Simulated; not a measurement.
Species: CH3BO (charge +1, doublet). SMILES of the parent species: B.[C-]#[O+]

Atoms: B1, H2, H3, H4, O5, C6. Bonds: B1-H2, B1-H3, B1-H4, B1-C6, O5-C6.

Bond lengths (Å) and angles (degrees) optimised at HF/3-21G with the program; PBE/6-31G* with the program; B3LYP/LANL2DZ with the program; MP2/6-31G* with the program, each started from the B3LYP-D3(BJ)/def2-TZVP structure of the last column. A row stands for all coordinates that are equal there. 6-31G* holds six Cartesian d functions. No wavenumbers were computed at PBE/6-31G*, B3LYP/LANL2DZ, MP2/6-31G*, so these may be saddle points.

| coordinate | HF/3-21G | PBE/6-31G* | B3LYP/LANL2DZ | MP2/6-31G* | B3LYP-D3(BJ)/def2-TZVP |
|---|---|---|---|---|---|
| B1-H2 | 1.298 | 1.308 | 1.332 | 1.287 | 1.313 |
| B1-H4 | 1.165 | 1.189 | 1.173 | 1.174 | 1.172 |
| B1-C6 | 1.541 | 1.524 | 1.510 | 1.552 | 1.518 |
| O5-C6 | 1.116 | 1.142 | 1.154 | 1.135 | 1.118 |
| B1-C6-O5 | 177.0 | 175.5 | 175.7 | 176.6 | 176.8 |
| H2-B1-C6 | 112.6 | 112.6 | 113.6 | 111.4 | 111.1 |
| H4-B1-C6 | 124.0 | 123.8 | 124.3 | 123.6 | 125.2 |
| H2-B1-H3 | 39.6 | 42.7 | 39.9 | 42.7 | 41.0 |
| H2-B1-H4 | 119.8 | 119.4 | 118.4 | 120.7 | 119.9 |

Mean signed difference of all 5 bond lengths from B3LYP-D3(BJ)/def2-TZVP: HF/3-21G -0.003 Å, PBE/6-31G* 0.007 Å, B3LYP/LANL2DZ 0.013 Å, MP2/6-31G* 0.000 Å.
